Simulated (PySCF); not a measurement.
Isomers C5H14Si2:

A. `C[SiH2][C@@H]1C[SiH2][C@@H]1C`
B. SMILES C[Si](C(=C)C)(C)[SiH3]
C. `CCC/C([SiH3])=C\[SiH3]`
D. SMILES C=C([SiH3])[Si](C)(C)C

Spectrum 1. $^{1}$H NMR (400 MHz, computed): δ 6.05 (br s, 1H), 5.49 (br s, 1H), 3.29 (s, 3H), 1.98 (s, 3H), 0.28 (s, 6H). $^{13}$C{$^{1}$H} NMR (computed): δ 155.9 (C), 132.7 (CH2), 27.6 (CH3), -1.5 (CH3).

Spectrum 2. $^{1}$H NMR (400 MHz, computed): δ 6.76 (br s, 1H), 6.54 (br s, 1H), 4.24 (s, 3H), 0.15 (s, 9H). $^{13}$C{$^{1}$H} NMR (computed): δ 155.7 (C), 150.9 (CH2), -0.8 (CH3).

Spectrum 3. $^{1}$H NMR (400 MHz, computed): δ 6.54 (q, 1H), 4.18 (d, 3H), 4.16 (s, 3H), 2.50 (t, 2H), 1.57 (m, 2H), 0.97 (t, 3H). $^{13}$C{$^{1}$H} NMR (computed): δ 170.6 (C), 142.7 (CH), 46.6 (CH2), 24.7 (CH2), 13.8 (CH3).

Spectrum 4. $^{1}$H NMR (400 MHz, computed): δ 4.99 (m, 1H), 4.65 (m, 1H), 4.25 (m, 1H), 3.90 (m, 1H), 2.27 (m, 1H), 1.96 (m, 1H), 1.44 (m, 1H), 1.39 (m, 1H), 1.38 (d, 3H), 0.11 (m, 3H). $^{13}$C{$^{1}$H} NMR (computed): δ 26.0 (CH), 24.6 (CH), 18.8 (CH3), 10.3 (CH2), -6.1 (CH3).

- geometry: GFN2-xTB
- shielding tensors at PBE0/pcSseg-1 (GIAO)
- program: PySCF 2.14.0 with density-fitted response routines
- averaged over atoms made equivalent by symmetry, fast rotation or ring inversion, gas phase, relativity neglected, a single conformation

References, each an isolated molecule treated in the same way: TMS for $^{1}$H (31.72 ppm), $^{13}$C (186.93 ppm). Where no couplings were computed, multiplicities follow the n + 1 count of equivalent neighbours, and m marks all less simple cases (inequivalent or close neighbours, rings, F or P nearby). Shifts are as computed. Against solution values, carbons near 30 ppm lie about +3 ppm off and those near 130 ppm about +5 ppm. Of 1309 compounds with measured shifts, 239 miss one by over three times the rms of a fit or turn the order of signals round; such compounds aren't used in these exercises.

Problem. Which spectrum belongs to which compound?

Solution. 1–B, 2–D, 3–C, 4–A.

- Spectrum 1 (B): 4 $^{13}$C signals; δC 155.9 is a fully substituted alkene carbon; δC 132.7 is a terminal =CH2 carbon.
- Spectrum 2 (D): 3 $^{13}$C signals; δC 155.7 is a fully substituted alkene carbon; δC 150.9 is a terminal =CH2 carbon.
- Spectrum 3 (C): 5 $^{13}$C signals; δC 142.7 is an alkene CH; δC 46.6 is an allylic sp3 CH2.
- Spectrum 4 (A): 5 $^{13}$C signals; δC 18.8 is a methyl carbon; δC 10.3 is an sp3 CH2 bonded to Si.

Run times: 4 timed runs behind this (PBE0/pcSseg-1 NMR shielding; inputs of 21 atoms) took 57 to 71 s of wall time each, on one thread of Arm Neoverse N1. The hosts were shared with other jobs.
